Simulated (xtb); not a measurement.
xtb input (GFN2-xTB):

```bash
xtb mol.xyz --gfn 2 --ohess tight --chrg 0 --uhf 0
```
mol.xyz:
```
8

C     -1.33600315    -0.03324713     0.00062832
C      0.07080433    -0.04867777     0.32660145
F      0.74918448    -1.00665884    -0.44143010
F      0.68545316     1.11552981     0.07312663
H     -1.83715122    -1.06900338     0.20975908
H     -1.51903573     0.15249703    -1.01269238
H     -1.84218260     0.69963209     0.63459991
H      0.34329725    -0.36391566     1.37813700
```

End of the output:

```
   ------------------------------------------------------------------------

         :::::::::::::::::::::::::::::::::::::::::::::::::::::
         ::                  THERMODYNAMIC                  ::
         :::::::::::::::::::::::::::::::::::::::::::::::::::::
         :: total free energy         -15.758141066540 Eh   ::
         ::.................................................::
Note: The following floating-point exceptions are signalling: IEEE_DENORMAL
normal termination of xtb
         :: total energy              -15.789516360484 Eh   ::
         :: zero point energy           0.058274250139 Eh   ::
         :: G(RRHO) w/o ZPVE           -0.026898956195 Eh   ::
         :: G(RRHO) contrib.            0.031375293945 Eh   ::
         :::::::::::::::::::::::::::::::::::::::::::::::::::::

optimized geometry written to: xtbopt.xyz

           -------------------------------------------------
          | TOTAL ENERGY              -15.789516360484 Eh   |
          | TOTAL ENTHALPY            -15.725811036360 Eh   |
          | TOTAL FREE ENERGY         -15.758141066540 Eh   |
          | GRADIENT NORM               0.000187064211 Eh/α |
          | HOMO-LUMO GAP              13.590139579580 eV   |
           -------------------------------------------------

------------------------------------------------------------------------
------------------------------------------------------------------------
 total:
 SCF:
 ANC optimizer:
 analytical hessian:
```
